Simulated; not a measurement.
Computed with an electronic-structure code on PBE0-D4/def2-TZVP structures; ΔE is electronic, products minus reactants. CCSD(T)/CBS adds triple-zeta CCSD(T) − MP2 to the extrapolated MP2 energy (def2 sets, frozen cores). This one scheme is used for every species. Double bonds are as drawn, so ΔE can hold a change between cis and trans. Each species was taken in one conformer, which may not be the lowest.

Consider the substitution at a C–C bond: `C/C(O)=C/Cl` + `[OH][Al]([OH])[SH]` → `C[O][Al]([OH])[SH]` + `O/C=C\Cl`.

```
             species  CCSD/CBS(def2) energy (Eh)
       `C/C(O)=C/Cl`                  -652.06016
`[OH][Al]([OH])[SH]`                  -792.08485
`C[O][Al]([OH])[SH]`                  -831.31421
          `O/C=C\Cl`                  -612.79787
```

(1) Work out ΔE.

Largest T1 diagnostic among the species: 0.012.

Answers

(1) ΔE = (-831.31421) + (-612.79787) − (-652.06016) − (-792.08485) = 0.03293 Eh = +86.5 kJ/mol. CCSD(T)/CBS gives +87.7 kJ/mol.

Leaving LDA and LC-ωPBE aside and taking each functional with its dispersion term where it has one, the values, not all of them listed here, spread over 12.7 kJ/mol, from BLYP-D4 to PBE-QIDH. LDA lies +8.9 kJ/mol from PBE without D4. From BLYP to BHLYP (50 % exact exchange), in def2-TZVPP and without D4, ΔE moves by +5.0 kJ/mol.

Wall-clock times of runs on species here (7 to 10 atoms): BLYP-D4/def2-TZVPP single point (4 runs), 1.1 to 4.2 s each; PBE0-D4/def2-TZVP vibrational analysis (3 runs), 75 s to 2.3 min each. They ran on 2 to 4 threads of Arm Neoverse V1 or Intel Xeon 6975P-C (where recorded). Some hosts were shared with other jobs. The program was a development build.
